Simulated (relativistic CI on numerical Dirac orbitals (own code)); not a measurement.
## Energy levels of Po³³⁺

Method of calculation: Dirac-Coulomb-Breit CI, KLI orbitals optimised for each configuration, a model potential for QED, unscaled Slater integrals (own radial code, finite nucleus).

Configuration list (outside the closed core [Ar] 3d10): 4s2 4p6 4d10 4f5, 4s2 4p6 4d9 4f6, 4s2 4p6 4d10 4f4 5s, 4s2 4p6 4d10 4f4 5p, 4s2 4p6 4d10 4f3 5s2, 4s2 4p5 4d10 4f6, 4s2 4p6 4d10 4f3 5s 5p, 4s2 4p6 4d10 4f4 5d, 4s2 4p6 4d10 4f3 5p2, 4s2 4p6 4d10 4f3 5s 5d, 4s 4p6 4d10 4f6, 4s2 4p6 4d10 4f4 6p, 4p6 4d10 4f7. Levels of other configurations are missing.

The lowest level is 4s2 4p6 4d10 4f5 6H°_5/2, with 41 % of that term; Hund's rules for 4s2 4p6 4d10 4f5 give 6H° with J = 5/2, in agreement.

```csv
No.,Configuration,Term,J,E (eV),%,Next component (%),jj configuration (%)
1,4s2 4p6 4d10 4f5,6H°,5/2,0.0000,41,35 4G°,4f5/2^5 (77)
2,4s2 4p6 4d10 4f5,6H°,7/2,4.3380,65,25 4G°,4f5/2^4 4f7/2 (82)
3,4s2 4p6 4d10 4f5,6H°,5/2,5.9737,26,25 6F°,4f5/2^4 4f7/2 (70)
4,4s2 4p6 4d10 4f5,6F°,3/2,6.4801,50,28 4F°,4f5/2^4 4f7/2 (87)
5,4s2 4p6 4d10 4f5,6F°,1/2,7.1919,66,25 4D°,4f5/2^4 4f7/2 (70)
6,4s2 4p6 4d10 4f5,6H°,9/2,7.2794,69,11 4G°,4f5/2^3 4f7/2^2 (47)
7,4s2 4p6 4d10 4f5,6H°,11/2,9.0498,53,20 4I°,4f5/2^4 4f7/2 (50)
8,4s2 4p6 4d10 4f5,2L°,15/2,9.2311,21,20 4M°,4f5/2^4 4f7/2 (90)
9,4s2 4p6 4d10 4f5,6F°,7/2,9.3545,48,20 4F°,4f5/2^3 4f7/2^2 (47)
10,4s2 4p6 4d10 4f5,6H°,13/2,10.0131,32,27 4I°,4f5/2^4 4f7/2 (60)
11,4s2 4p6 4d10 4f5,6F°,9/2,11.5868,44,15 4G°,4f5/2^4 4f7/2 (49)
12,4s2 4p6 4d10 4f5,6F°,5/2,12.5817,50,16 2F°,4f5/2^3 4f7/2^2 (74)
13,4s2 4p6 4d10 4f5,6F°,11/2,13.4271,25,23 4G°,4f5/2^4 4f7/2 (44)
14,4s2 4p6 4d10 4f5,6H°,15/2,13.5832,34,33 4M°,4f5/2^3 4f7/2^2 (82)
15,4s2 4p6 4d10 4f5,4I°,9/2,13.8344,45,19 2H°,4f5/2^3 4f7/2^2 (69)
16,4s2 4p6 4d10 4f5,4F°,3/2,14.0133,60,30 6F°,4f5/2^3 4f7/2^2 (83)
17,4s2 4p6 4d10 4f5,4P°,5/2,14.2937,28,20 6P°,4f5/2^3 4f7/2^2 (58)
18,4s2 4p6 4d10 4f5,4L°,13/2,14.3095,42,35 6H°,4f5/2^3 4f7/2^2 (57)
19,4s2 4p6 4d10 4f5,4K°,11/2,14.4242,35,24 6F°,4f5/2^3 4f7/2^2 (59)
20,4s2 4p6 4d10 4f5,2P°,1/2,15.7373,65,23 6F°,4f5/2^3 4f7/2^2 (68)
21,4s2 4p6 4d10 4f5,4M°,17/2,15.7505,60,18 4L°,4f5/2^3 4f7/2^2 (97)
22,4s2 4p6 4d10 4f5,4G°,7/2,15.8856,35,22 6F°,4f5/2^3 4f7/2^2 (71)
23,4s2 4p6 4d10 4f5,6P°,3/2,16.4148,44,36 4P°,4f5/2^3 4f7/2^2 (58)
24,4s2 4p6 4d10 4f5,2G°,7/2,17.3035,37,21 4G°,4f5/2^3 4f7/2^2 (52)
25,4s2 4p6 4d10 4f5,4L°,15/2,17.7053,52,25 4K°,4f5/2^3 4f7/2^2 (87)
26,4s2 4p6 4d10 4f5,4G°,9/2,17.7394,38,33 4H°,4f5/2^3 4f7/2^2 (86)
27,4s2 4p6 4d10 4f5,4M°,19/2,17.9187,48,24 2N°,4f5/2^3 4f7/2^2 (82)
28,4s2 4p6 4d10 4f5,4I°,9/2,18.0740,30,21 6F°,4f5/2^3 4f7/2^2 (39)
29,4s2 4p6 4d10 4f5,4H°,11/2,18.4678,30,21 4I°,4f5/2^3 4f7/2^2 (71)
30,4s2 4p6 4d10 4f5,2N°,21/2,18.5730,43,38 4M°,4f5/2^3 4f7/2^2 (88)
31,4s2 4p6 4d10 4f5,4K°,13/2,18.8596,57,26 2K°,4f5/2^3 4f7/2^2 (83)
32,4s2 4p6 4d10 4f5,2M°,17/2,18.9832,42,29 4L°,4f5/2^3 4f7/2^2 (92)
33,4s2 4p6 4d10 4f5,4G°,5/2,19.0288,36,30 4F°,4f5/2^3 4f7/2^2 (54)
34,4s2 4p6 4d10 4f5,4I°,13/2,19.6176,35,25 4H°,4f5/2^3 4f7/2^2 (85)
35,4s2 4p6 4d10 4f5,4F°,5/2,19.7404,25,24 2D°,4f5/2^3 4f7/2^2 (47)
36,4s2 4p6 4d10 4f5,4D°,7/2,19.9131,37,28 6P°,4f5/2^3 4f7/2^2 (66)
37,4s2 4p6 4d10 4f5,6H°,15/2,20.0883,32,25 2K°,4f5/2^2 4f7/2^3 (53)
38,4s2 4p6 4d10 4f5,4P°,3/2,20.2364,26,20 2D°,4f5/2^4 4f7/2 (47)
39,4s2 4p6 4d10 4f5,4F°,9/2,20.7789,26,18 4G°,4f5/2^3 4f7/2^2 (64)
40,4s2 4p6 4d10 4f5,4I°,11/2,20.9554,46,20 4K°,4f5/2^2 4f7/2^3 (62)
41,4s2 4p6 4d10 4f5,6H°,13/2,21.2861,25,25 4L°,4f5/2^2 4f7/2^3 (53)
42,4s2 4p6 4d10 4f5,2I°,11/2,21.3157,28,17 4K°,4f5/2^3 4f7/2^2 (39)
43,4s2 4p6 4d10 4f5,4G°,5/2,21.5180,35,24 6P°,4f5/2^3 4f7/2^2 (64)
44,4s2 4p6 4d10 4f5,4G°,7/2,21.7444,50,15 4H°,4f5/2^3 4f7/2^2 (60)
45,4s2 4p6 4d10 4f5,2P°,3/2,22.3748,27,20 6P°,4f5/2^3 4f7/2^2 (78)
46,4s2 4p6 4d10 4f5,2H°,11/2,22.4883,40,20 4G°,4f5/2^3 4f7/2^2 (58)
47,4s2 4p6 4d10 4f5,4F°,7/2,22.5203,34,25 2G°,4f5/2^3 4f7/2^2 (47)
48,4s2 4p6 4d10 4f5,2K°,15/2,22.6316,37,28 4I°,4f5/2^3 4f7/2^2 (75)
49,4s2 4p6 4d10 4f5,4F°,9/2,22.7852,34,21 4H°,4f5/2^3 4f7/2^2 (55)
50,4s2 4p6 4d10 4f5,6P°,7/2,22.8291,40,25 4D°,4f5/2^3 4f7/2^2 (44)
51,4s2 4p6 4d10 4f5,4K°,17/2,23.1098,53,29 4M°,4f5/2^2 4f7/2^3 (95)
52,4s2 4p6 4d10 4f5,4G°,5/2,23.3274,35,30 4F°,4f5/2^2 4f7/2^3 (49)
53,4s2 4p6 4d10 4f5,4D°,3/2,23.4010,43,17 2P°,4f5/2^2 4f7/2^3 (61)
54,4s2 4p6 4d10 4f5,4G°,5/2,23.8917,30,28 4F°,4f5/2^3 4f7/2^2 (58)
55,4s2 4p6 4d10 4f5,4G°,9/2,24.1333,40,18 4I°,4f5/2^2 4f7/2^3 (53)
56,4s2 4p6 4d10 4f5,4M°,19/2,24.2182,46,33 2M°,4f5/2^2 4f7/2^3 (88)
57,4s2 4p6 4d10 4f5,2H°,11/2,24.3171,30,28 4I°,4f5/2^3 4f7/2^2 (65)
58,4s2 4p6 4d10 4f5,4K°,15/2,24.3749,55,26 4L°,4f5/2^2 4f7/2^3 (96)
59,4s2 4p6 4d10 4f5,4P°,1/2,24.4624,72,21 4D°,4f5/2^2 4f7/2^3 (81)
60,4s2 4p6 4d10 4f5,2I°,13/2,24.8300,29,25 4H°,4f5/2^3 4f7/2^2 (75)
61,4s2 4p6 4d10 4f5,2G°,9/2,25.1639,28,27 4H°,4f5/2^2 4f7/2^3 (61)
62,4s2 4p6 4d10 4f5,4G°,7/2,25.3310,25,22 4H°,4f5/2^2 4f7/2^3 (43)
63,4s2 4p6 4d10 4f5,4L°,19/2,25.3549,51,47 2N°,4f5/2^2 4f7/2^3 (94)
64,4s2 4p6 4d10 4f5,2O°,21/2,25.3625,51,46 4M°,4f5/2^2 4f7/2^3 (80)
65,4s2 4p6 4d10 4f5,4F°,9/2,25.7759,31,24 2H°,4f5/2^2 4f7/2^3 (61)
66,4s2 4p6 4d10 4f5,4G°,11/2,25.9156,35,17 2I°,4f5/2^2 4f7/2^3 (45)
67,4s2 4p6 4d10 4f5,4F°,7/2,26.1391,46,21 4D°,4f5/2^2 4f7/2^3 (62)
68,4s2 4p6 4d10 4f5,2M°,17/2,26.2724,52,25 4L°,4f5/2^2 4f7/2^3 (91)
69,4s2 4p6 4d10 4f5,4H°,13/2,26.4220,41,33 2K°,4f5/2^2 4f7/2^3 (74)
70,4s2 4p6 4d10 4f5,2F°,5/2,26.6965,28,23 4D°,4f5/2^2 4f7/2^3 (62)
```

Energies count from the lowest computed level; ° marks odd parity. Filled j subshells are mostly left out of the jj labels.

The mean weight of the leading LS term, summed over parents, in these 70 levels is 41 %, and that of the leading jj configuration (from the same eigenvectors) 67 %, so the LS labels are nominal.

At this charge energies of transitions that change n are usually good to better than 1 %, and those within a shell (Δn = 0) to a few per cent. Terms inside the open d or f shell come out too wide with unscaled integrals, by 10 to 20 % near the neutral atom and by less at high charge.

LS names give the leading component of a level, which can be under half, so a name can repeat, a term be missing and a line seem to break the LS rules.

Time and hardware: the calculation behind this took 8.9 s on one thread (processor not recorded).
